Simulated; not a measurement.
Values are calculated unless marked as measured or tabulated.
Lr XXIV, 80 electrons, occupied as [Xe] 4f14 5d10 5f1 6s1.

Code: a radial shooting solver on a logarithmic mesh with Libxc functionals. Model: scalar-relativistic Kohn-Sham, LB94 model potential, spin-polarised, spherical densities, finite nucleus; open shells are filled with parallel spins first (spin-orbit coupling, left out, can overturn this in heavy ions); Fermi nuclear charge, rms radius 5.95 fm (estimated from 0.836 A^(1/3) + 0.57 fm).

Energy parts (eV):
kinetic: 1266086.67
electron-nucleus: -2590376.66
Hartree: 324276.86
(The LB94 potential has no energy functional, so no total or exchange-correlation energy is given.)

Orbitals (lengths in bohr, moments of r in powers of bohr; <r^-3> diverges for s and p1/2; r(max) is where P^2 peaks; r(90%) holds 90 % of the orbital's charge):
\begin{tabular}{lrrrrrr}
orbital & occ. & eigenvalue (eV) & r(90%) & r(max) & <r^-3> & <r> \\ \hline
1s up & 1 & -154790.2 & 0.0214 & 0.006484 & - & 0.01141 \\
1s down & 1 & -154789.9 & 0.0214 & 0.006484 & - & 0.01141 \\
2s up & 1 & -30782.16 & 0.0752 & 0.04010 & - & 0.04783 \\
2s down & 1 & -30782.03 & 0.0752 & 0.04010 & - & 0.04783 \\
2p up & 3 & -24505.38 & 0.0759 & 0.03563 & 78560 & 0.04626 \\
2p down & 3 & -24505.30 & 0.0759 & 0.03563 & 78560 & 0.04626 \\
3s up & 1 & -8483.327 & 0.182 & 0.1146 & - & 0.1239 \\
3s down & 1 & -8483.133 & 0.182 & 0.1146 & - & 0.1239 \\
3p up & 3 & -6784.539 & 0.196 & 0.1205 & 19950 & 0.1309 \\
3p down & 3 & -6784.333 & 0.196 & 0.1205 & 19950 & 0.1309 \\
3d up & 5 & -5562.058 & 0.185 & 0.09913 & 1967 & 0.1199 \\
3d down & 5 & -5561.894 & 0.185 & 0.09913 & 1967 & 0.1199 \\
4s up & 1 & -2715.912 & 0.379 & 0.2540 & - & 0.2653 \\
4s down & 1 & -2715.593 & 0.379 & 0.2540 & - & 0.2653 \\
4p up & 3 & -2163.767 & 0.418 & 0.2773 & 5566 & 0.2907 \\
4p down & 3 & -2163.570 & 0.418 & 0.2773 & 5564 & 0.2908 \\
4d up & 5 & -1697.595 & 0.440 & 0.2796 & 513.8 & 0.2995 \\
4d down & 5 & -1697.415 & 0.441 & 0.2796 & 513.6 & 0.2996 \\
4f up & 7 & -1237.558 & 0.437 & 0.2370 & 120.7 & 0.2866 \\
4f down & 7 & -1237.301 & 0.437 & 0.2371 & 120.6 & 0.2866 \\
5s up & 1 & -1054.584 & 0.734 & 0.5077 & - & 0.5230 \\
5s down & 1 & -1054.456 & 0.734 & 0.5078 & - & 0.5231 \\
5p up & 3 & -866.5129 & 0.827 & 0.5683 & 1615 & 0.5873 \\
5p down & 3 & -866.4806 & 0.828 & 0.5685 & 1613 & 0.5876 \\
5d up & 5 & -694.1657 & 0.923 & 0.6208 & 136.9 & 0.6485 \\
5d down & 5 & -694.2781 & 0.924 & 0.6212 & 136.6 & 0.6490 \\
5f up & 1 & -526.1805 & 1.05 & 0.6764 & 26.94 & 0.7234 \\
5f down & 0 & -526.4200 & 1.05 & 0.6772 & 26.88 & 0.7239 \\
6s up & 1 & -543.3875 & 1.30 & 0.9449 & - & 0.9430 \\
6s down & 0 & -543.8231 & 1.30 & 0.9448 & - & 0.9425 \\
\end{tabular}

The highest occupied level is 5f up at -526.18 eV. The configuration is held as typed, so some empty levels lie below it. Summed over all electrons, <r^2> = 12.68 bohr^2, which gives a Langevin (diamagnetic) susceptibility term of -10 x 10^-6 cm^3/mol. For comparison, the ionisation energy in NIST's Atomic Spectra Database is 540 eV (theoretical). In exact Kohn-Sham theory the highest level is minus the ionisation energy, but local and semilocal functionals leave it too shallow, through self-interaction and a potential that decays too fast; potentials with the right tail come closer. The spin density at the nucleus is 8646 e/bohr^3 (1s 40, 2s 9, 3s -7, 4s 25, 5s 2, 6s 8576).

The calculation behind this needed 0.35 s of wall time on one thread (processor not recorded).
